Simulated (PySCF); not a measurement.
Work out the structure from these simulated measurements.

Formula: C5H11NO.

* UV, first state: lowest singlet excitation: 6.30 eV (197 nm, f = 0.027) [TDDFT CAM-B3LYP/def2-SVPD]
* Rotational structure: rotational constants A, B, C: 6.471, 1.502, 1.414 GHz [GFN2-xTB]
* 13C NMR: chemical shifts (computed TMS as zero) by class: 69.6 (1 C), 57.2 (1 C), 43.5 (2 C), 42.9 (1 C) ppm [GIAO PBE0/pcSseg-1]
* Dipole: 2.14 D [CAM-B3LYP/def2-SVPD]
* NMR, other nuclei: isotropic shieldings of nuclei other than C and H, by class: 205 (1 N), 282 (1 O) ppm [GIAO PBE0/pcSseg-1]
* 1H NMR: chemical shifts (computed TMS as zero) by class: 3.39 (1 H), 3.31 (3 H), 2.96 (1 H), 2.72 (2 H), 1.50 (2 H), 0.77 (2 H) ppm [GIAO PBE0/pcSseg-1]
* Polarisability: 71.9 au [CAM-B3LYP/def2-SVPD]
* Triplet: lowest triplet excitation (Tamm–Dancoff): 6.02 eV [TDA CAM-B3LYP/def2-SVPD]

The electronic properties come from PySCF, for the isolated species, density fitting. Levels stand in brackets. One conformer (not necessarily the lowest) at the GFN2-xTB geometry, without solvent, vibrations or thermal averaging. NMR classes are plain means over equivalent atoms (diastereotopic ones count apart unless rotation or inversion swaps them), as if these changed places fast.

Task: Propose a structure and show how it fits.

Result: Numbering: `[CH3:1][O:2][C@H:3]1[CH2:4][C@@H:5]([NH2:6])[CH2:7]1`. Its formula, C5H11NO, gives 1 degree of unsaturation: 1 ring and 0 π bonds in the structure found. 5 carbons fall into 4 classes; from least to most shielded: ring sp3 carbon bound to oxygen [C3] (69.6 ppm), methoxy carbon [C1] (57.2 ppm), four-membered-ring carbon [C4/C7] (43.5 ppm, 2 C, up to 4.8 ppm apart in this geometry), ring sp3 carbon bound to nitrogen [C5] (42.9 ppm). Hydrogen classes from least to most shielded: 1 H on an sp3 carbon bound to oxygen, C3 (3.39 ppm), 3 H on a methoxy carbon, C1 (3.31 ppm, a mean of values up to 0.8 ppm apart in this geometry), 1 H on an sp3 carbon bound to nitrogen, C5 (2.96 ppm), 2 H on 2 four-membered-ring carbons, C4/C7 (2.72 ppm), 2 H on 2 four-membered-ring carbons, C4/C7 (1.50 ppm, a mean of values up to 0.6 ppm apart in this geometry), 2 H on a primary amine nitrogen, N6 (0.77 ppm, a mean of values up to 0.7 ppm apart in this geometry). The other shieldings belong to: 205 ppm, primary amine nitrogen [N6]; 282 ppm, ether oxygen [O2]. The optimised geometry has point group C1 and is an asymmetric top. Structure: `CO[C@H]1C[C@@H](N)C1`. Computed isomers that give other values at the same levels: `CC(C)(C)C(N)=O` (rotational constant A: 3.306 GHz; this holds for the one conformer computed); `CN1CCOCC1` (13C chemical shifts (computed TMS as zero) by class: 71.1 (2 C), 58.7 (2 C), 48.8 (1 C) ppm); `CCC(=O)N(C)C` (13C chemical shifts (computed TMS as zero) by class: 174.4 (1 C), 37.0 (1 C), 35.6 (1 C), 29.4 (1 C), 11.1 (1 C) ppm). The assignments are read from this structure; whether some other isomer fits the data as well wasn't checked.

Shape of the structure used: `[CH3:1][O:2][C@H:3]1[CH2:4][C@@H:5]([NH2:6])[CH2:7]1`: C1–O2–C3–C4 -178°, H–N6–C5–C4 54°, H–N6–C5–C4 174°.

Cost: 5 timed runs behind this (inputs of 18 atoms) took 21 s to 1.7 min of wall time each (median 43 s), on one thread (processor not recorded). Of these: PBE0/pcSseg-1 NMR shielding (3 runs), 21 to 43 s each; TDDFT CAM-B3LYP/def2-SVPD, 1.7 min. This isn't a like-for-like benchmark.
